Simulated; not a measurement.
Molecular dynamics of C₂H₈O₂Si

Input file:

```yaml
crystal:
  periodic: [false, false, false]
  atoms:
    - { symbol: Si, position_ang: [0.6633, 0.102, 1.1964] }
    - { symbol: O, position_ang: [-0.0446, -0.4494, -0.6567] }
    - { symbol: C, position_ang: [-0.3803, -1.7393, -1.1053] }
    - { symbol: O, position_ang: [-0.1145, 1.4173, 1.6115] }
    - { symbol: C, position_ang: [-0.2041, 1.8737, 0.252] }
    - { symbol: H, position_ang: [-0.295, 0.8172, -0.6429] }
    - { symbol: H, position_ang: [2.0671, 0.2786, 0.8618] }
    - { symbol: H, position_ang: [0.2686, -1.0433, 1.9883] }
    - { symbol: H, position_ang: [-1.2677, -2.1202, -0.5885] }
    - { symbol: H, position_ang: [-0.5898, -1.6765, -2.1764] }
    - { symbol: H, position_ang: [0.4513, -2.4303, -0.9477] }
    - { symbol: H, position_ang: [0.6029, 2.5723, 0.0417] }
    - { symbol: H, position_ang: [-1.1571, 2.398, 0.1659] }
magnetization:
  spin_polarized: true
basis:
  gaussian: { orbitals: STO-3G }
hamiltonian:
  xc: cam_b3lyp
  dispersion: d4
md:
  timestep: 0.5
  n_steps: 150
  ensemble: nve
  temperature: 1000.0
  initial_velocities: maxwell_boltzmann
  seed: 152291
```

Run as:

```bash
$ dft run input.yaml --threads 1 --pin off --max-ram 2048MiB --backend cpu --events-out ev --progress --plain --runs-dir out
```

It starts from a rough guess of a transition structure, not a stationary point.

Output, in part (warnings, step lines):

```
md step     0: t =     0.00 fs  T =  1000.0 K  F+E_penalty+E_count = -13995.85173101 eV  E_kin = 1.421860 eV  conserved = -13994.42987102 eV  (24 SCF iters)
[... lines left out ...]
Error: SIGTERM received: run cancelled behind 1173 evaluations of the mean field
```

The steps, from the saved trajectory:

| time (fs) | T (K) | potential energy less start (eV) | conserved less start (meV/atom) |
| --- | --- | --- | --- |
| 0.0 | 1000 | 0.000 | 0.00 |
| 2.0 | 556 | 0.636 | 0.43 |
| 4.0 | 750 | 0.357 | 0.11 |
| 6.0 | 1067 | -0.100 | -0.30 |
| 8.0 | 1425 | -0.599 | 0.46 |
| 10.0 | 2327 | -1.896 | -0.68 |
| 12.0 | 2223 | -1.737 | 0.15 |
| 14.0 | 2237 | -1.758 | 0.03 |
| 16.0 | 2206 | -1.721 | -0.47 |
| 18.0 | 1823 | -1.162 | 0.62 |
| 20.0 | 2023 | -1.464 | -0.69 |
| 22.0 | 1514 | -0.726 | 0.35 |
| 24.0 | 1543 | -0.773 | -0.06 |
| 26.0 | 1531 | -0.759 | -0.31 |
| 28.0 | 1355 | -0.497 | 0.60 |
| 30.0 | 1822 | -1.178 | -0.65 |
| 32.0 | 1695 | -0.986 | 0.13 |
| 34.0 | 1774 | -1.101 | 0.00 |
| 36.0 | 1880 | -1.252 | -0.12 |
| 38.0 | 1868 | -1.231 | 0.23 |
| 40.0 | 2058 | -1.514 | -0.72 |
| 42.0 | 1730 | -1.034 | 0.22 |
| 44.0 | 1702 | -0.999 | -0.11 |
| 46.0 | 1595 | -0.846 | 0.03 |
| 48.0 | 1648 | -0.919 | 0.17 |
| 50.0 | 1895 | -1.282 | -0.69 |
| 52.0 | 1634 | -0.899 | 0.13 |
| 54.0 | 1553 | -0.788 | -0.14 |
| 56.0 | 1391 | -0.553 | 0.29 |
| 58.0 | 1781 | -1.110 | 0.01 |
| 60.0 | 2312 | -1.872 | -0.47 |
| 62.0 | 2412 | -2.007 | 0.06 |
| 64.0 | 2455 | -2.072 | -0.30 |
| 66.0 | 2137 | -1.615 | 0.16 |
| 68.0 | 2109 | -1.578 | -0.05 |
| 70.0 | 2002 | -1.432 | -0.56 |
| 72.0 | 1434 | -0.613 | 0.35 |

The run was cut off at its time limit. The conserved energy stayed within 0.9 meV per atom of its start (net change -0.22 meV per atom), so the integration is sound. The system heated up, since it started high on the potential surface and ran downhill. The run was cut off by its time limit. A run of 0.073 ps of so small a system gives no equilibrium averages. The orbitals stay closed-shell, which can raise the energy where a bond breaks towards radicals; this wasn't checked here. Limits of this set-up: minimal basis.

The step under study would form O2–H6, Si1–C5 and break Si1–O2, C5–H6. These pairs go: O2–H6 1.29 → 4.15 Å, Si1–C5 2.19 → 2.89 Å, Si1–O2 2.06 → 1.58 Å, C5–H6 1.39 → 1.20 Å. In the last frame they stand as before the step (other bonds may differ from the relaxed reactants and products). It ends as one piece, C2H8O2Si. Pairs count as bonded within 1.25 times the sum of covalent radii (0.12 Å more for H–H).

Last frame:

```xyz
13
Properties=species:S:1:pos:R:3
Si 0.689 -0.047 0.800
O 0.813 -0.847 -0.558
C -0.608 -1.568 -0.545
O -0.690 1.084 1.177
C -0.311 2.659 0.754
H -0.742 2.992 -0.318
H 1.940 0.562 0.568
H 0.846 -1.118 1.732
H -1.472 -0.879 -0.336
H -0.885 -2.108 -1.502
H -0.754 -2.299 0.270
H 0.737 2.753 0.477
H -0.812 3.235 1.537
```

Time of the run: 24 min on 1 thread of Intel(R) Xeon(R) Processor @ 2.50GHz (Skylake/Cascade Lake), with other jobs on the host, peak memory 0.17 GiB.
